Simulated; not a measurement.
A set of 12 reactions (group exchange), with CCSD(T)/CBS values in kJ/mol:

```
                                                                     reaction     ΔE
                            `[BH2][Zn][OH]` + `COCO` → `C[O][Zn][OH]` + `BCO`  -67.4
`C[O][SnH2][F]` + `F/C=C(\F)C(F)(F)F` → `[F][SnH2][C](F)(F)F` + `CO/C(F)=C/F`   88.4
          `[SiH3]NB[SeH]` + `O=[CH][GeH3]` → `O=[CH][GeH2][SeH]` + `BN[SiH3]`    4.1
         `N=[CH][AlH2]` + `F[SiH](F)[GeH3]` → `F[SiH]([AlH2])[GeH3]` + `N=CF`  172.9
          `CC[Si](N)(O)Br` + `FC(F)[SiH3]` → `C[SiH2]C(F)F` + `C[Si](N)(O)Br`  -57.6
                           `O[SiH](F)[TeH]` + CH₃NH₂ → `NC[TeH]` + `O[SiH2]F`   92.8
                            `C=C=C[SiH2]C` + SiH₄ → `C=C=C[SiH2][SiH3]` + CH₄   -3.3
                      `BC(O)OC` + `N[SiH](F)BCl` → `B[SiH](F)BCl` + `COC(N)O`  115.7
                        `BBC[SiH3]` + `CC(=N)CCl` → `N=C([SiH3])CCl` + `BBCC`   55.4
              `C[O][Al]([O]C)[O]C` + `N=CCF` → `C[O][Al]([F])[O]C` + `COCC=N`  -58.2
                            `N[SiH]1BO1` + `C=CCCO` → `OC[SiH]1BO1` + `C=CCN`  138.4
`O[Si](O)(F)[SiH3]` + `ClC(Br)(Br)Br` → `O[Si](O)([SiH3])Br` + `FC(Cl)(Br)Br`   49.6
```

Program: an electronic-structure code. Geometries: PBE0-D4/def2-TZVP. ΔE: electronic, gas phase. CCSD(T)/CBS adds triple-zeta CCSD(T) − MP2 to the extrapolated MP2 energy (def2 sets, frozen cores). This one scheme is used for every species. Double bonds are as drawn, so ΔE can hold a change between cis and trans. Functionals use def2-TZVPP. B3LYP here is the variant with VWN-RPA as its local correlation; programs differ in this. def2 core potentials past Kr. For Br, Ge, Se, Sn, Te outer-core shells are correlated without core-valence functions, which leaves a few kJ/mol of doubt a bond. Scalar relativity is left out up to krypton. One conformer a species, not always the lowest. Close contacts that the SMILES don't draw, and that count in the energies: O···B 1.68 Å in `BCO`; O···B 1.65 Å in `BC(O)OC`.

Question: Give the mean, mean absolute and largest difference (level minus CCSD(T)/CBS, kJ/mol) for: PBE-D4, r2SCAN-D4, B3LYP-D4, ωB97X-V, B2PLYP, PBE, r2SCAN, MP2/def2-TZVPP, CCSD/def2-TZVPP, CCSD(T)/def2-TZVPP, HF/def2-QZVPP, MP2/def2-QZVPP, HF/CBS(def2), CCSD/CBS(def2). (Estimate.)

Answer: The calculation gave: 
```tsv
level	mean	mean absolute	largest
PBE-D4	-8.2	11.9	-41.3
r2SCAN-D4	-3.9	7.9	-22.7
B3LYP-D4	-3.2	6.9	-15.4
ωB97X-V	-2.8	6.2	-17.6
B2PLYP	-1.2	3.5	-7.9
PBE	-8.7	12.3	-40.5
r2SCAN	-4.1	7.9	-22.7
MP2/def2-TZVPP	2.5	4.6	11.2
CCSD/def2-TZVPP	-0.4	2.7	-8.1
CCSD(T)/def2-TZVPP	-0.7	2.1	-4.6
HF/def2-QZVPP	0.2	10.2	-33.9
MP2/def2-QZVPP	3.0	5.9	12.6
HF/CBS(def2)	0.3	10.2	-33.7
CCSD/CBS(def2)	0.3	1.7	-6.2
```

The largest T1 diagnostic in the set is 0.017, for `C[O][Zn][OH]` (customary mark 0.02).

CCSD(T)/CBS is a level of theory with its own doubt, and the functionals carry their triple-zeta basis error, so these figures describe this set and don't rank the functionals.

Wall times of runs on species here (5 to 16 atoms): PBE-D4/def2-TZVPP single point (48 runs), 0.3 to 6 s each on 2 to 8 threads, plus one NVIDIA H100 GPU for 2 of the runs; B3LYP-D4/def2-TZVPP single point (48 runs), 0.4 to 11 s each on 2 to 8 threads, plus one NVIDIA H100 GPU for 2 of the runs; wB97X-V/def2-TZVPP single point (48 runs), 0.75 to 16 s each on 2 to 8 threads, plus one NVIDIA H100 GPU for 2 of the runs; MP2/def2-QZVPP single point (42 runs), 3.9 to 44 s each on 2 to 8 threads, plus one NVIDIA H100 GPU for 5 of the runs; PBE0-D4/def2-TZVP relaxation (48 runs), 0.85 s to 3.4 min each on 2 to 8 threads, plus one NVIDIA H100 GPU for 5 of the runs; CCSD(T)/def2-TZVPP single point (46 runs), 0.55 s to 9.7 min each on 2 to 8 threads, plus one NVIDIA H100 GPU for 6 of the runs. They ran on various AMD EPYC, Arm Neoverse and Intel Xeon processors (where recorded). Some hosts and some GPUs were shared, and the program was a development build.
